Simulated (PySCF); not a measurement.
Two species compared at the same levels of theory.

First species: CH4O4Si.
Structure used (PBE0-D3(BJ)/def2-SVP), in Å, numbered top down from 1:
```
atom  x, y, z in Å
O1     2.001    1.009    0.235
C2     1.797   -0.148   -0.035
O3     0.612   -0.713   -0.171
Si4   -0.918    0.078   -0.065
O5    -0.655    1.528    0.648
O6    -1.929   -0.868    0.808
H7     2.616   -0.878   -0.203
H8    -1.444    0.103   -1.439
H9     0.289    1.772    0.620
H10   -1.865   -0.817    1.767
```

Second species: 2-chloro-1,1-difluoroethane, C2H3ClF2.
Z-matrix (Å and degrees, PBE0-D3(BJ)/def2-SVP geometry), rows numbered from 1:
```
F 
C   1  1.3444
F   2  1.3523  1  108.10
C   2  1.5110  1  110.56  3   118.10
Cl  4  1.7727  2  111.10  1    66.98
H   2  1.1041  1  108.65  3  -118.08
H   4  1.0988  2  108.98  1   -53.19
H   4  1.0976  2  109.48  1  -172.92
```

Levels: wB97X-D/def2-SVPD for dipole moment, HOMO energy, LUMO energy, HOMO–LUMO gap, static isotropic polarisability and electronic spatial extent ⟨r²⟩ about the centre of nuclear charge; TDDFT wB97X-D/def2-SVPD for lowest singlet excitation; TDA wB97X-D/def2-SVPD for lowest triplet excitation (Tamm–Dancoff); ΔSCF wB97X-D/def2-SVPD for vertical ionisation energy; PBE0-D3(BJ)/def2-SVP for rotational constant A and rotational constant C. Geometries: PBE0-D3(BJ)/def2-SVP. Each species is one conformer at its optimised geometry, gas phase, non-relativistic unless stated. Electronic properties by PySCF.

The conformers computed, where there is a choice (atom-mapped SMILES and torsion angles):
- `[O:1]=[CH:2][O:3][SiH:4]([OH:5])[OH:6]`: O1–C2–O3–Si4 3°, C2–O3–Si4–O5 -16°, H–O5–Si4–O3 17°, H–O6–Si4–O3 82°
- `[F:1][CH:2]([F:3])[CH2:4][Cl:5]`: F1–C2–C4–Cl5 67°

Values for the first species:

- Dipole moment: 1.63 D
- HOMO energy: -10.87 eV
- LUMO energy: 1.14 eV
- HOMO–LUMO gap: 12.01 eV
- Lowest singlet excitation: 5.91 eV
- Lowest triplet excitation (Tamm–Dancoff): 5.42 eV
- Static isotropic polarisability: 49.5 au
- Vertical ionisation energy: 11.39 eV
- Electronic spatial extent ⟨r²⟩ about the centre of nuclear charge: 682 bohr²
- Rotational constant A: 5.847 GHz
- Rotational constant C: 1.724 GHz

Task: Estimate the same properties for the second species, and the change in each.

Result: 
| property | first | second | second less first |
| --- | --- | --- | --- |
| dipole moment | 1.63 D | 1.52 D | -0.11 D |
| HOMO energy | -10.87 eV | -10.96 eV | -0.09 eV |
| LUMO energy | 1.14 eV | 1.83 eV | +0.69 eV |
| HOMO–LUMO gap | 12.01 eV | 12.79 eV | +0.78 eV |
| lowest singlet excitation | 5.91 eV | 7.53 eV | +1.62 eV |
| lowest triplet excitation (Tamm–Dancoff) | 5.42 eV | 6.82 eV | +1.40 eV |
| static isotropic polarisability | 49.5 au | 41.5 au | -8.0 au |
| vertical ionisation energy | 11.39 eV | 11.74 eV | +0.35 eV |
| electronic spatial extent ⟨r²⟩ about the centre of nuclear charge | 682 bohr² | 576 bohr² | -106 bohr² |
| rotational constant A | 5.847 GHz | 9.084 GHz | +3.237 GHz |
| rotational constant C | 1.724 GHz | 1.862 GHz | +0.138 GHz |

On the first: The vertical singlet–triplet gap S1 − T1 is 0.49 eV (TDDFT singlet less Tamm–Dancoff triplet; S1: HOMO→LUMO, weight 0.91; T1: HOMO→LUMO, weight 0.90). A dipole of 1.63 D is allowed in C1, and pure rotational transitions are dipole-allowed.

On the second: The ΔSCF ionisation energy exceeds −ε(HOMO) by 0.78 eV with wB97X-D; the lowest state found was started with its hole in HOMO−1. In wavenumbers S1 is 60700 cm⁻¹ (1 eV = 8065.54 cm⁻¹).

Wall-clock times with 8 to 10 atoms in the input: PBE0-D3(BJ)/def2-SVP geometry optimisation (2 runs), 20 to 91 s each; TDDFT wB97X-D/def2-SVPD (2 runs), 46 s to 3.5 min each. They ran on one thread (processor not recorded). This isn't a like-for-like benchmark.
